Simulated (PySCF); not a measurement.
The PySCF input:
```python
from pyscf import gto, scf, dft

mol = gto.M(
    atom='''
Si    0.625618    0.715374    1.203250
Cl    1.289789    2.139555   -0.105582
I    -0.578964   -0.875239   -0.283973
''',
    basis='def2-sv(p)',
    ecp={'I': 'def2-sv(p)'},
    charge=0,
    spin=0,
    verbose=4,
    max_memory=1800,
)

mf = dft.RKS(mol)
mf.xc = 'pbe'
mf = mf.density_fit(auxbasis='def2-universal-jkfit')
mf.kernel()
```

Task: What HOMO energy does DF-PBE/def2-SV(P) (PySCF) give?

Result: -6.22 eV

Task: Give the Mulliken (on the basis functions themselves) charges in atom order at the level DF-PBE/def2-SV(P).

Result: Si1 0.32, Cl2 -0.17, I3 -0.15

Task: Give the dipole moment at the level DF-PBE/def2-SV(P).

Result: 0.66 D

Task: What is the computed number of basis functions (DF-PBE/def2-SV(P))?

Result: 62

Task: What total energy does DF-PBE/def2-SV(P) give?

Result: -1046.864416 Ha
